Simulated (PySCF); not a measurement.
**Relativistic effects on the NMR shieldings of Ru(PH3)2(CO)3 (SMILES [O+]#[C-]->[Ru](<-[PH3])(<-[PH3])(<-[C-]#[O+])<-[C-]#[O+])**

Cartesian coordinates in Å; atom numbers follow the order of the lines, from 1:
```xyz
15

Ru   -0.0077   -0.0071    0.0023
P    -0.0234    0.0168    2.3149
H     0.6959    1.0289    3.0027
H     0.4837   -1.1032    3.0239
H    -1.2579    0.1468    3.0031
P     0.0083   -0.0314   -2.3108
H     0.6677   -1.0893   -2.9892
H     0.6011    1.0518   -3.0103
H    -1.2222   -0.0779   -3.0169
C     1.9051    0.0004    0.0154
O     3.0579    0.0063    0.0227
C    -0.9518    1.6589   -0.0209
O    -1.5086    2.6682   -0.0314
C    -0.9570   -1.6707    0.0152
O    -1.5239   -2.6744    0.0234
```

Method: GIAO shieldings at PBE0/pcSseg-1 (x2c-TZVPall-2c with s functions decontracted on Ru, pcSseg-1 with s functions decontracted on P), gas phase, finite nuclei, PBE0-D3(BJ)/def2-SVP geometry; PySCF 2.14.0.

Equivalent atoms are averaged.

Isotropic shieldings, SFX2C-1e:
```json
{"atoms": "Ru1", "σ (ppm)": "401"}
{"atoms": "P2/P6", "σ (ppm)": "441.5"}
{"atoms": "O11/O13/O15", "σ (ppm)": "-96.1"}
{"atoms": "C10/C12/C14", "σ (ppm)": "-40.8"}
{"atoms": "H3/H4/H5/H7/H8/H9", "σ (ppm)": "26.86"}
```

Q: Give the shieldings of the two-component calculation and the changes.

A: 
```json
{"atoms": "Ru1", "place against the nearest atom past Zn": "itself", "spin change": "+554", "σ, full (ppm)": "954"}
{"atoms": "P2/P6", "place against the nearest atom past Zn": "bonded", "spin change": "+54.5", "σ, full (ppm)": "496.1"}
{"atoms": "O11/O13/O15", "place against the nearest atom past Zn": "2 bonds away", "spin change": "+1.1", "σ, full (ppm)": "-94.9"}
{"atoms": "C10/C12/C14", "place against the nearest atom past Zn": "bonded", "spin change": "+11.1", "σ, full (ppm)": "-29.6"}
{"atoms": "H3/H4/H5/H7/H8/H9", "place against the nearest atom past Zn": "2 bonds away", "spin change": "+0.34", "σ, full (ppm)": "27.19"}
```

Spin change: spin–orbit X2C less spin-free X2C; at a heavy nucleus it also holds the spin-dependent field terms, which shield all compounds of the element alike (a few ppm at F already). Among H and C the largest spin change is at C10/C12/C14 (bonded): shielded by 11.1 ppm, so its chemical shift falls against a spin-free estimate.

Q: How much does spin–orbit coupling lower the total energy, and what happens to the HOMO–LUMO gap?

A: With screened-nuclear spin–orbit coupling the energy falls by 9.7 eV, nearly all of it in the cores of the heavy atoms; the gap goes from 5.20 to 5.18 eV.

Time and hardware: of two timed runs behind this (inputs of 15 atoms), the shorter took 2.8 min of wall time and the longer 11 min, on one thread of Arm Neoverse V1. The hosts were shared with other jobs, which can slow a run.
